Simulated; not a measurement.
## Nudged elastic band run: CH₆BNO

The input (input.yaml):

```yaml
crystal:
  periodic: [false, false, false]
  atoms:
    - { symbol: B, position_ang: [-1.191612, 0.821864, -0.660491] }
    - { symbol: "N", position_ang: [0.031039, 0.651387, -0.006227] }
    - { symbol: C, position_ang: [0.455446, -0.532209, 0.714628] }
    - { symbol: O, position_ang: [1.608455, -1.151268, 0.125099] }
    - { symbol: H, position_ang: [-1.414345, 1.850035, -1.228829] }
    - { symbol: H, position_ang: [-1.987636, -0.073884, -0.635455] }
    - { symbol: H, position_ang: [0.728315, 1.386268, -0.0221] }
    - { symbol: H, position_ang: [-0.400911, -1.213263, 0.762145] }
    - { symbol: H, position_ang: [0.775126, -0.282672, 1.727992] }
    - { symbol: H, position_ang: [1.396132, -1.456247, -0.776753] }
basis:
  gaussian: { orbitals: "6-31G" }
hamiltonian:
  xc: pbe0
neb:
  order_check: false
  images: 7
  f_tol: 0.03
  max_iterations: 60
  final_atoms:
    - { symbol: B, position_ang: [-1.22177147, 0.82787195, -0.67311209] }
    - { symbol: "N", position_ang: [-0.00273216, 0.63371453, -0.01277315] }
    - { symbol: C, position_ang: [0.39976057, -0.58037246, 0.6688211] }
    - { symbol: O, position_ang: [1.1266118, -1.50652769, -0.15725814] }
    - { symbol: H, position_ang: [-1.41692313, 1.86415018, -1.23934287] }
    - { symbol: H, position_ang: [-2.04327691, -0.04133589, -0.6378361] }
    - { symbol: H, position_ang: [0.69607986, 1.36658288, -0.03065371] }
    - { symbol: H, position_ang: [-0.49326228, -1.12483242, 0.96893346] }
    - { symbol: H, position_ang: [0.98252438, -0.31925171, 1.56251082] }
    - { symbol: H, position_ang: [1.97299833, -1.11998838, -0.44928032] }
  initial_path:
    images:
      - { positions_ang: [[-1.191612, 0.821864, -0.660491], [0.031039, 0.651387, -0.006227], [0.455446, -0.532209, 0.714628], [1.608455, -1.151268, 0.125099], [-1.414345, 1.850035, -1.228829], [-1.987636, -0.073884, -0.635455], [0.728315, 1.386268, -0.0221], [-0.400911, -1.213263, 0.762145], [0.775126, -0.282672, 1.727992], [1.396132, -1.456247, -0.776753]] }
      - { positions_ang: [[-1.19997006, 0.82208017, -0.65554739], [0.02432613, 0.62460835, -0.02445906], [0.43484383, -0.55475144, 0.70587612], [1.53855871, -1.2151876, 0.09766221], [-1.39860004, 1.83913152, -1.23687054], [-2.01694661, -0.03891912, -0.59586751], [0.74417247, 1.33035386, -0.07020544], [-0.43495124, -1.21004914, 0.793812], [0.7933507, -0.29662152, 1.70271379], [1.51522512, -1.30063409, -0.71710517]] }
      - { positions_ang: [[-1.20832812, 0.82229634, -0.65060379], [0.01761326, 0.59782969, -0.04269113], [0.41424165, -0.57729387, 0.69712424], [1.46866242, -1.2791072, 0.07022543], [-1.38285509, 1.82822805, -1.24491207], [-2.04625722, -0.00395423, -0.55628002], [0.76002995, 1.27443972, -0.11831088], [-0.46899149, -1.20683528, 0.825479], [0.81157541, -0.31057104, 1.67743557], [1.63431824, -1.14502117, -0.65745735]] }
      - { positions_ang: [[-1.21668618, 0.82251251, -0.64566018], [0.01090039, 0.57105104, -0.06092319], [0.39363948, -0.59983631, 0.68837236], [1.39876613, -1.3430268, 0.04278864], [-1.36711013, 1.81732457, -1.25295361], [-2.07556784, 0.03101065, -0.51669252], [0.77588742, 1.21852558, -0.16641632], [-0.50303173, -1.20362142, 0.857146], [0.82980011, -0.32452056, 1.65215736], [1.75341135, -0.98940826, -0.59780952]] }
      - { positions_ang: [[-1.22504423, 0.82272868, -0.64071658], [0.00418751, 0.54427239, -0.07915526], [0.3730373, -0.62237874, 0.67962047], [1.32886983, -1.4069464, 0.01535185], [-1.35136517, 1.80642109, -1.26099514], [-2.10487845, 0.06597553, -0.47710503], [0.7917449, 1.16261144, -0.21452176], [-0.53707198, -1.20040756, 0.88881299], [0.84802482, -0.33847008, 1.62687915], [1.87250447, -0.83379534, -0.5381617]] }
      - { positions_ang: [[-1.22422604, 0.82401449, -0.64881545], [0.0024576, 0.56663292, -0.06255973], [0.37971812, -0.61187717, 0.67692063], [1.27830533, -1.43184172, -0.02780064], [-1.36775466, 1.82085337, -1.25558207], [-2.08947806, 0.03914768, -0.5172878], [0.76782864, 1.2136043, -0.16855474], [-0.52611955, -1.18151377, 0.90884311], [0.88164971, -0.33366549, 1.61078706], [1.89762794, -0.9053436, -0.51594136]] }
      - { positions_ang: [[-1.22340785, 0.82530031, -0.65691433], [0.00072768, 0.58899346, -0.0459642], [0.38639894, -0.6013756, 0.67422079], [1.22774082, -1.45673704, -0.07095314], [-1.38414415, 1.83528564, -1.25016901], [-2.07407768, 0.01231982, -0.55747056], [0.74391238, 1.26459716, -0.12258773], [-0.51516713, -1.16261999, 0.92887323], [0.9152746, -0.3288609, 1.59469498], [1.9227514, -0.97689186, -0.49372101]] }
      - { positions_ang: [[-1.22258966, 0.82658613, -0.66501321], [-0.00100224, 0.611354, -0.02936868], [0.39307976, -0.59087403, 0.67152094], [1.17717631, -1.48163237, -0.11410564], [-1.40053364, 1.84971791, -1.24475594], [-2.05867729, -0.01450803, -0.59765333], [0.71999612, 1.31559002, -0.07662072], [-0.5042147, -1.1437262, 0.94890334], [0.94889949, -0.32405631, 1.5786029], [1.94787486, -1.04844012, -0.47150067]] }
      - { positions_ang: [[-1.22177147, 0.82787195, -0.67311209], [-0.00273216, 0.63371453, -0.01277315], [0.39976057, -0.58037246, 0.6688211], [1.1266118, -1.50652769, -0.15725814], [-1.41692313, 1.86415018, -1.23934287], [-2.04327691, -0.04133589, -0.6378361], [0.69607986, 1.36658288, -0.03065371], [-0.49326228, -1.12483242, 0.96893346], [0.98252438, -0.31925171, 1.56251082], [1.97299833, -1.11998838, -0.44928032]] }
```

Run as:

```bash
$ dft run input.yaml --threads 1 --pin off --max-ram 2048MiB --backend cpu --events-out ev --progress --plain --runs-dir out
```

Output, in part (warnings, iteration lines, the closing report on the highest movable image, with atoms numbered from 0):

```
NEB end point (image 0): max|allowed force component| = 6.075e-3 eV/Å (the criterion of neb.relax_end_points is 1.000e-2)
NEB end point (image 8): max|allowed force component| = 1.346e-2 eV/Å (the criterion of neb.relax_end_points is 1.000e-2)
NEB iter   1: max|band force component| = 2.255e1 eV/Å  barrier→ = 2.1127 eV  barrier← = 1.9894 eV  Δτ_max = 0.1993 Å  (198 SCF iters)
NEB iter   2: max|band force component| = 1.094e0 eV/Å  barrier→ = 0.1991 eV  barrier← = 0.0758 eV  Δτ_max = 0.1977 Å  (177 SCF iters)
NEB iter   3: max|band force component| = 5.668e-1 eV/Å  barrier→ = 0.1724 eV  barrier← = 0.0491 eV  Δτ_max = 0.0922 Å  (180 SCF iters)
NEB iter   4: max|band force component| = 6.180e-1 eV/Å  barrier→ = 0.1636 eV  barrier← = 0.0404 eV  Δτ_max = 0.0464 Å  (166 SCF iters)
NEB iter   5: max|band force component| = 2.045e-1 eV/Å  barrier→ = 0.1606 eV  barrier← = 0.0373 eV  CI = image 5  Δτ_max = 0.0679 Å  (176 SCF iters)
NEB iter   6: max|band force component| = 1.678e-1 eV/Å  barrier→ = 0.1604 eV  barrier← = 0.0371 eV  CI = image 5  Δτ_max = 0.0275 Å  (175 SCF iters)
NEB iter   7: max|band force component| = 1.261e-1 eV/Å  barrier→ = 0.1601 eV  barrier← = 0.0369 eV  CI = image 5  Δτ_max = 0.0135 Å  (159 SCF iters)
NEB iter   8: max|band force component| = 2.371e-2 eV/Å  barrier→ = 0.1601 eV  barrier← = 0.0368 eV  CI = image 5  Δτ_max = 0.0000 Å  (313 SCF iters)
Total energy: -5340.47358456 eV, -196.2587843295 hartree
Atom 0 at    -1.159833     0.783522    -0.701773 Å, force     0.004301     0.006683     0.002345 eV/Å
Atom 1 at     0.030098     0.615890     0.019558 Å, force    -0.010219    -0.003692    -0.005882 eV/Å
Atom 2 at     0.412855    -0.574788     0.750297 Å, force     0.008936    -0.006480    -0.013222 eV/Å
Atom 3 at     1.258502    -1.466983    -0.010177 Å, force    -0.001916     0.006729    -0.001135 eV/Å
Atom 4 at    -1.343167     1.811331    -1.285969 Å, force     0.000003    -0.002125     0.001518 eV/Å
Atom 5 at    -1.961384    -0.104303    -0.707155 Å, force     0.004193    -0.000907    -0.000445 eV/Å
Atom 6 at     0.706691     1.368916     0.053226 Å, force     0.000802    -0.000521     0.001985 eV/Å
Atom 7 at    -0.486281    -1.134325     1.009867 Å, force    -0.000827    -0.000519     0.003694 eV/Å
Atom 8 at     0.938365    -0.291119     1.668987 Å, force    -0.000139     0.003319     0.004345 eV/Å
Atom 9 at     1.604163    -1.008129    -0.796850 Å, force    -0.005133    -0.002488     0.006797 eV/Å
Dipole moment:     0.221088     0.420560     0.063244 e Å
```

It converged. A vibrational analysis at the climbing image gives one clearly imaginary mode, 335i cm⁻¹: a first-order saddle point. Limits of this set-up: no polarisation functions.

Final band (atoms are numbered from 1 in the order of the input):

```
image  path coordinate (Å)  energy (kcal/mol)  dihedral N2–C3–O4–H10 (°)
    0                 0.00                0.0                        -63
    1                 0.18                0.2                        -55
    2                 0.37                0.9                        -40
    3                 0.55                2.1                        -23
    4                 0.73                3.3                         -4
    5                 0.91                3.7                         14
    6                 1.15                3.3                         37
    7                 1.38                2.9                         56
    8                 1.62                2.8                         64
```

The run took 110 s on 1 thread of Arm Neoverse V1 (shared host), peak memory 0.11 GiB.
